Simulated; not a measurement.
Po XIV, 71 electrons, occupied as [Xe] 4f14 5d1 6s2 (not the ground configuration).

Method: Dirac Kohn-Sham, LDA (Slater exchange, Perdew-Wang correlation), spin-unpolarised, spherical densities, finite nucleus; open shells are shared between the two j in proportion to 2j + 1; Fermi nuclear charge, rms radius 5.5628 fm; computed with a radial shooting solver on a logarithmic mesh with Libxc functionals.

Energy parts (eV):
| part | energy |
|---|---|
| total | -603345.18 |
| kinetic | 708089.68 |
| electron-nucleus | -1513918.07 |
| Hartree | 212963.24 |
| exchange-correlation | -10480.03 |

Orbitals (lengths in bohr, moments of r in powers of bohr):
orbital,occ.,eigenvalue (eV),<r^4>
1s1/2,2,-93223.64,3.146e-07
2s1/2,2,-17027.05,0.00004457
2p1/2,2,-16390.90,0.00002607
2p3/2,4,-13937.26,0.00004327
3s1/2,2,-4324.948,0.001602
3p1/2,2,-4034.563,0.001379
3p3/2,4,-3482.972,0.001999
3d3/2,4,-3003.966,0.001298
3d5/2,6,-2887.285,0.001449
4s1/2,2,-1197.718,0.03430
4p1/2,2,-1070.382,0.03576
4p3/2,4,-932.6773,0.05070
4d3/2,4,-724.5501,0.05655
4d5/2,6,-698.7322,0.06253
4f5/2,6,-427.2362,0.08026
4f7/2,8,-421.1080,0.08432
5s1/2,2,-409.2488,0.6334
5p1/2,2,-361.7475,0.7654
5p3/2,4,-329.6956,1.037
5d3/2,0.4,-257.1087,1.612
5d5/2,0.6,-251.8242,1.743
6s1/2,2,-196.8194,7.338
6p1/2,0,-178.0973,9.181
5f5/2,0,-170.9388,4.105
5f7/2,0,-169.9651,4.217
6p3/2,0,-167.3425,11.55
7s1/2,0,-115.8212,49.95

The highest occupied level is 6s1/2 at -196.82 eV. The electron density at the nucleus is 3.205e+06 e/bohr^3. Summed over all electrons, <r^2> = 18.92 bohr^2, which gives a Langevin (diamagnetic) susceptibility term of -15 x 10^-6 cm^3/mol.

Time and hardware: the run behind this took 0.22 s of wall time on one thread (processor not recorded).
